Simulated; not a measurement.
Ligand exchange: GaH(CH3)(NH2) + Cd(CH3)(NH2) → GaH(NH2)2 + Cd(CH3)2

Species: GaH(CH3)(NH2), singlet; Cd(CH3)(NH2), singlet; GaH(NH2)2, singlet; Cd(CH3)2 (dimethylcadmium), singlet. The partners trade CH3 for NH2: Ga–CH3 and Cd–NH2 bonds give way to Ga–NH2 and Cd–CH3.

Shapes, held fixed at every level: PBE0-D4/def2-TZVP. Programs: an electronic-structure code. Electronic energies: no zero-point or thermal term.

```csv
level,kind,ΔE (kJ/mol),less CCSD(T)/def2-TZVPP,core time (sum over the molecules)
HF/def2-TZVPP,Hartree–Fock,-37.9,-5.6,–
B3LYP-D4/def2-TZVPP,global hybrid,-29.6,+2.7,29 s
PBE0-D4/def2-TZVPP,global hybrid,-30.2,+2.1,21 s
wB97X-V/def2-TZVPP,range-separated hybrid,-31.0,+1.3,56 s
B2PLYP/def2-TZVPP,double hybrid,-30.8,+1.5,37 s
MP2/def2-SVP,perturbation theory,-35.9,-3.6,–
CCSD(T)/def2-TZVPP,coupled cluster or CI,-32.3,0.0,10 min
```

The highest level, CCSD(T)/def2-TZVPP, gives ΔE = -32.3 kJ/mol; the levels span -37.9 to -29.6. The column of differences is taken from that level and isn't an error. No measured value is set beside it here. For atoms past krypton def2 sets carry core potentials with scalar relativity. Relativity is left out for Ga unless named. Correlated rows may include outer-core shells of Cd, Ga, which these sets cover unevenly. Core time is wall time times threads, on shared x86 and Arm servers, and rough.

Cost: 26 timed runs behind this (inputs of 8 to 9 atoms) took 1.1 s to 2.1 min of wall time each (median 3.3 s), on 2 to 4 threads of AMD EPYC 7R13 (where recorded), plus one NVIDIA H100 GPU for one of the runs. Some hosts and some GPUs were shared, so the times are rough. The program was a development build.
